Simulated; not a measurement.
Reactions of C2H6GaN (`C=[N][GaH][CH3]`).

Computed with an electronic-structure code on PBE0-D4/def2-TZVP structures; ΔE is electronic, products minus reactants. CCSD(T)/CBS adds triple-zeta CCSD(T) − MP2 to the extrapolated MP2 energy (def2 sets, frozen cores). This one scheme is used for every species. Functionals use def2-TZVPP. Elements past krypton have def2 core potentials. For Ga, Ge, Sb outer-core shells are correlated without core-valence functions, which leaves a few kJ/mol of doubt a bond. Scalar relativity is left out up to krypton. One conformer a species, not always the lowest.

```tsv
reaction	r2SCAN-D4 (kJ/mol)	PBE0-D4 (kJ/mol)	CCSD(T)/CBS(def2) (kJ/mol)
`C=[N][GaH][CH3]` + `C#[C][GeH2][NH2]` → `CC#[C][GeH2][NH2]` + `C=[N][GaH2]`	3	1	15
`C=[N][GaH][CH3]` + `BC` → `B[CH2][GaH][CH3]` + `C=N`	8	2	1
`C=[N][GaH][CH3]` + CH₃OH → `[CH3][GaH][CH2]O` + `C=N`	64	58	58
`C=[N][GaH][CH3]` + `[CH3][SbH][OH]` → `[CH3][Sb]([CH3])[OH]` + `C=[N][GaH2]`	1	2	0
`C=[N][GaH][CH3]` + `BC` → `C[BH][GaH][CH3]` + `C=N`	50	42	47
`C=[N][GaH][CH3]` + CH₃OH → `C[O][GaH][CH3]` + `C=N`	-38	-36	-40
`C=[N][GaH][CH3]` + SiH₄ → `[CH3][GaH][SiH3]` + `C=N`	18	7	16
```

Largest T1 diagnostic: 0.017, for `C=[N][GaH2]`.

Wall-clock times of runs on species here (5 to 12 atoms): PBE0-D4/def2-TZVPP single point (15 runs), 0.45 to 4.9 s each; CCSD(T)/def2-TZVPP single point (15 runs), 1 s to 6.3 min each. They ran on 2 to 4 threads of various Arm Neoverse and Intel Xeon processors (where recorded). Some hosts were shared with other jobs. The program was a development build.
